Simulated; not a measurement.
Consider the ligand exchange at the Si–O bond: `OC(=[Se])O[SiH3]` + `CS[Si]O` → `CS[Si]O[SiH3]` + `OC(O)=[Se]`.

Calculated with an electronic-structure code (gas phase, PBE0-D4/def2-TZVP geometries, no zero-point term in ΔE). CCSD(T)/CBS is the MP2 limit (def2-TZVPP, def2-QZVPP) plus CCSD(T) − MP2 in def2-TZVPP, frozen cores. This one scheme is used for every species. DFT in def2-TZVPP. For Se outer-core shells are correlated without core-valence functions, which leaves a few kJ/mol of doubt a bond. Scalar relativity is left out up to krypton. One conformer a species, not always the lowest.

```
             level  ΔE (kJ/mol)
           PBE0-D4         -9.0
           ωB97X-V         -9.3
            B2PLYP        -11.6
   CCSD/def2-TZVPP        -11.2
CCSD(T)/def2-TZVPP         -9.6
SCS-MP2/def2-QZVPP         -8.6
     MP2/CBS(def2)         -4.1
    CCSD/CBS(def2)         -8.3
```

**Question.** What does CCSD(T)/CBS give? (Estimate.)

**Answer.** Computed: -6.7 kJ/mol. The listed levels differ from it by -2.3, -2.6, -4.9, -4.5, -2.9, -1.9, 2.6, -1.6 kJ/mol.

Largest T1 diagnostic among the species: 0.016.

In def2-TZVPP, CCSD(T) changes the Hartree–Fock value by +10.6 kJ/mol (the triples alone add +1.6 kJ/mol) and MP2 changes it by +13.1 kJ/mol.

CCSD(T)/CBS has its own doubt, a few kJ/mol and more with outer-core shells, so smaller differences from it don't rank the levels.

Wall times of runs on species here (6 to 11 atoms): PBE0-D4/def2-TZVPP single point (4 runs), 2.6 to 2.9 s each; MP2/def2-QZVPP single point (3 runs), 16 to 21 s each; PBE0-D4/def2-TZVP relaxation (4 runs), 23 to 48 s each; PBE0-D4/def2-TZVP vibrational analysis (2 runs), 82 s to 2.1 min each. They ran on 2 to 4 threads of various AMD EPYC, Arm Neoverse and Intel Xeon processors. The hosts were shared, and the program was a development build.
